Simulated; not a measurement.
Values are calculated unless marked as measured or tabulated.
Mean orbital radii <r> (bohr) of neutral actinium, [Rn] 6d1 7s2, at several levels of relativity; Dirac values are averaged over j with weights 2j + 1. Spin-unpolarised spherical Kohn-Sham, PBEsol, point nucleus unless stated (finite: rms radius 5.6697 fm), a radial shooting solver on a logarithmic mesh with Libxc functionals. A level marked "c x" has the speed of light scaled by that factor and shares open shells by 2j + 1; other Dirac levels either fill j = l - 1/2 first or share by 2j + 1.

shell  non-rel.  scalar-rel.  Dirac, 2j+1 shares  Dirac, 2j+1 shares, finite nucleus  change of magnitude, last against first (%)
3d       0.1465       0.1442              0.1442                              0.1442                                        -1.57
4s       0.3824       0.3377              0.3375                              0.3377                                       -11.68
4p       0.3826       0.3626              0.3605                              0.3605                                        -5.76
4d       0.3806       0.3774              0.3777                              0.3776                                        -0.79
4f       0.3720       0.3788              0.3793                              0.3793                                        +1.98
5s       0.8025       0.7138              0.7146                              0.7150                                       -10.89
5p       0.8412       0.8047              0.8014                              0.8014                                        -4.74
5d       0.9514       0.9609              0.9630                              0.9629                                        +1.21
6s        1.798        1.598               1.602                               1.603                                       -10.83
6p        2.030        1.975               1.969                               1.969                                        -3.00
6d        3.157        3.544               3.560                               3.558                                       +12.72
7s        4.844        4.317               4.323                               4.326                                       -10.70

Run times: 4 timed runs behind this took 0.14 to 0.24 s of wall time each, on one thread (processor not recorded).
